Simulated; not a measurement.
The numbers below are computed, except where a source is named.
Valence configurations of Pa II (all share [Rn]). Code: a radial shooting solver on a logarithmic mesh with Libxc functionals. Model: scalar-relativistic Kohn-Sham, r2SCAN, spin-unpolarised, spherical densities, finite nucleus; meta-GGA in the generalised Kohn-Sham scheme; Fermi nuclear charge, rms radius 5.6995 fm. Energies are relative to 5f2 7s2; eigenvalues in eV.

[
 {"valence": "5f2 7s2", "E (eV)": "0.000", "e(5f)": "-9.214", "e(6d)": "-", "e(7p)": "-", "e(7s)": "-9.765"},
 {"valence": "5f2 6d0.5 7s1.5", "E (eV)": "0.656", "e(5f)": "-8.562", "e(6d)": "-8.062", "e(7p)": "-", "e(7s)": "-9.390"},
 {"valence": "5f2.5 6d0.5 7s1", "E (eV)": "1.360", "e(5f)": "-6.611", "e(6d)": "-7.171", "e(7p)": "-", "e(7s)": "-8.642"},
 {"valence": "5f1 6d1 7s2", "E (eV)": "1.769", "e(5f)": "-12.339", "e(6d)": "-9.593", "e(7p)": "-", "e(7s)": "-10.357"},
 {"valence": "5f3 7s1", "E (eV)": "1.808", "e(5f)": "-5.432", "e(6d)": "-", "e(7p)": "-", "e(7s)": "-8.350"},
 {"valence": "5f1.5 7s2 7p0.5", "E (eV)": "2.408", "e(5f)": "-12.109", "e(6d)": "-", "e(7p)": "-6.280", "e(7s)": "-10.755"},
 {"valence": "5f3 6d0.5 7s0.5", "E (eV)": "2.610", "e(5f)": "-4.945", "e(6d)": "-6.369", "e(7p)": "-", "e(7s)": "-7.977"},
 {"valence": "6d2 7s2", "E (eV)": "5.675", "e(5f)": "-", "e(6d)": "-10.709", "e(7p)": "-", "e(7s)": "-10.869"},
 {"valence": "5f1 7s2 7p1", "E (eV)": "5.927", "e(5f)": "-15.131", "e(6d)": "-", "e(7p)": "-6.962", "e(7s)": "-11.699"},
 {"valence": "6d4", "E (eV)": "6.231", "e(5f)": "-", "e(6d)": "-8.700", "e(7p)": "-", "e(7s)": "-"}
]

NIST lists [Rn] 5f2 7s2 as the ground configuration; this level of theory agrees among the configurations tried. The energies are those of spherical spin-averaged densities, not of single terms.

Cost: 10 timed runs behind this took 0.16 to 0.24 s of wall time each (median 0.18 s), on one thread of Intel Xeon Platinum 8488C. The hosts were shared, so the times are rough.
